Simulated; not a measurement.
Consider the cleavage of the Si–B bond: `CN[SiH2]BN` + CH₃NH₂ → `CN[SiH2]NC` + `BN`.

Isolated molecules relaxed with PBE0-D4/def2-TZVP; ΔE leaves out vibrations. CCSD(T)/CBS is the MP2 limit (def2-TZVPP, def2-QZVPP) plus CCSD(T) − MP2 in def2-TZVPP, frozen cores. This one scheme is used for every species. DFT in def2-TZVPP. B3LYP here is the variant with VWN-RPA as its local correlation; programs differ in this. One conformer a species, not always the lowest.

```
             level  ΔE (kJ/mol)  difference from CCSD(T)/CBS
           PBE0-D4        -75.8                          8.8
          B3LYP-D4        -85.8                         -1.2
           ωB97X-V        -82.9                          1.7
              PBE0        -74.9                          9.7
             B3LYP        -84.3                          0.3
SCS-MP2/def2-TZVPP        -91.3                         -6.7
CCSD(T)/def2-TZVPP        -83.2                          1.4
SCS-MP2/def2-QZVPP        -92.5                         -7.9
      HF/CBS(def2)       -100.6                        -16.0
     MP2/CBS(def2)        -92.4                         -7.8
       CCSD(T)/CBS        -84.6                            0
```

Largest T1 diagnostic among the species: 0.012.

From PBE to PBE0 (25 % exact exchange), in def2-TZVPP and without D4, ΔE moves by −6.1 kJ/mol. In def2-TZVPP, CCSD(T) changes the Hartree–Fock value by +15.8 kJ/mol (the triples alone add +2.1 kJ/mol) and MP2 changes it by +7.9 kJ/mol.

CCSD(T)/CBS has its own doubt, a few kJ/mol and more with outer-core shells, so smaller differences from it don't rank the levels.

Wall-clock times of runs on species here (6 to 15 atoms): PBE0-D4/def2-TZVPP single point (4 runs), 0.65 to 4.3 s each; wB97X-V/def2-TZVPP single point (4 runs), 1.8 to 11 s each; MP2/def2-QZVPP single point (3 runs), 4.9 to 41 s each; CCSD(T)/def2-TZVPP single point (4 runs), 2.1 s to 19 min each. They ran on 2 to 4 threads of Arm Neoverse V1 or Intel Xeon Platinum 8488C (where recorded). Some hosts were shared, and the program was a development build.
